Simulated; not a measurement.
Ag4+, 43 electrons, occupied as [Ar] 3d10 4s2 4p5 4d7 5d1 (not the ground configuration).

Method: Dirac Kohn-Sham, exchange-only B88, spin-unpolarised, spherical densities, finite nucleus; open shells fill j = l - 1/2 first; Fermi nuclear charge, rms radius 4.5454 fm; computed with a radial shooting solver on a logarithmic mesh with Libxc functionals.

Energy parts (eV):
| part | energy |
|---|---|
| total | -144432.547 |
| kinetic | 151223.099 |
| electron-nucleus | -347489.876 |
| Hartree | 55786.845 |
| exchange | -3952.616 |

Orbitals (lengths in bohr, moments of r in powers of bohr; r(90%) holds 90 % of the orbital's charge):
[
 {"orbital": "1s1/2", "occ.": "2", "eigenvalue (eV)": "-25389.42", "<r>": "0.03111", "r(90%)": "0.0558"},
 {"orbital": "2s1/2", "occ.": "2", "eigenvalue (eV)": "-3796.888", "<r>": "0.1345", "r(90%)": "0.208"},
 {"orbital": "2p1/2", "occ.": "2", "eigenvalue (eV)": "-3533.933", "<r>": "0.1141", "r(90%)": "0.187"},
 {"orbital": "2p3/2", "occ.": "4", "eigenvalue (eV)": "-3358.480", "<r>": "0.1192", "r(90%)": "0.194"},
 {"orbital": "3s1/2", "occ.": "2", "eigenvalue (eV)": "-752.0909", "<r>": "0.3682", "r(90%)": "0.543"},
 {"orbital": "3p1/2", "occ.": "2", "eigenvalue (eV)": "-647.4524", "<r>": "0.3598", "r(90%)": "0.542"},
 {"orbital": "3p3/2", "occ.": "4", "eigenvalue (eV)": "-616.4581", "<r>": "0.3707", "r(90%)": "0.558"},
 {"orbital": "3d3/2", "occ.": "4", "eigenvalue (eV)": "-431.0907", "<r>": "0.3434", "r(90%)": "0.544"},
 {"orbital": "3d5/2", "occ.": "6", "eigenvalue (eV)": "-424.8430", "<r>": "0.3469", "r(90%)": "0.549"},
 {"orbital": "4s1/2", "occ.": "2", "eigenvalue (eV)": "-160.1735", "<r>": "0.8932", "r(90%)": "1.29"},
 {"orbital": "4p1/2", "occ.": "2", "eigenvalue (eV)": "-126.4018", "<r>": "0.9464", "r(90%)": "1.39"},
 {"orbital": "4p3/2", "occ.": "3", "eigenvalue (eV)": "-120.8975", "<r>": "0.9730", "r(90%)": "1.43"},
 {"orbital": "4d3/2", "occ.": "4", "eigenvalue (eV)": "-67.8459", "<r>": "1.154", "r(90%)": "1.76"},
 {"orbital": "4d5/2", "occ.": "3", "eigenvalue (eV)": "-67.0634", "<r>": "1.164", "r(90%)": "1.77"},
 {"orbital": "5d3/2", "occ.": "1", "eigenvalue (eV)": "-24.6040", "<r>": "3.127", "r(90%)": "4.49"},
 {"orbital": "5d5/2", "occ.": "0", "eigenvalue (eV)": "-24.4824", "<r>": "3.143", "r(90%)": "4.51"}
]

The highest occupied level is 5d3/2 at -24.604 eV. The density falls to 0.001 e/bohr^3 at r = 4.11 bohr. Summed over all electrons, <r^2> = 31.81 bohr^2, which gives a Langevin (diamagnetic) susceptibility term of -25.2 x 10^-6 cm^3/mol.

Timing: the run behind this took 0.11 s of wall time on one thread (processor not recorded).
